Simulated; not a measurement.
Molecule: 3-fluorobut-3-enal, C₄H₅FO, charge 0, multiplicity 1. 
Geometry from a B3LYP-D3(BJ)/def2-TZVP optimisation:
SMILES: C(C(=C)F)C=O
```xyz
11

C     -1.9598    -0.3652    -0.6546
C     -0.9815    -0.0685     0.1812
F     -1.1389     0.9442     1.0734
C      0.3674    -0.6940     0.2898
C      1.4753     0.2397    -0.1686
O      2.4005    -0.1159    -0.8464
H     -1.8332    -1.1622    -1.3713
H     -2.8941     0.1764    -0.6333
H      0.4222    -1.6148    -0.2876
H      0.5605    -0.9314     1.3434
H      1.3825     1.2896     0.1722
```
Charge 0, spin multiplicity 1.

Computed values are from the program. Valence correlation only, unless marked. Open shells are spin-unrestricted. No spin-orbit coupling. No relativistic terms. CBS(X,Y): correlation extrapolated as X^-3; Hartree-Fock from the larger set. [CCSD(T)-MP2]/basis is that difference in the basis named.

What is the T1 diagnostic at CCSD/cc-pVTZ?

0.014.

What is the total energy at RI-MP2/CBS(cc-pVTZ,cc-pVQZ)+[CCSD(T)-MP2]/cc-pVTZ?

-330.1336 Eh.

What is the dipole moment at CCSD(T)/aug-cc-pVDZ?

1.92 D.

What is the atomisation energy De at RI-MP2/CBS(cc-pVTZ,cc-pVQZ)+[CCSD(T)-MP2]/cc-pVTZ?

4720.9 kJ/mol.
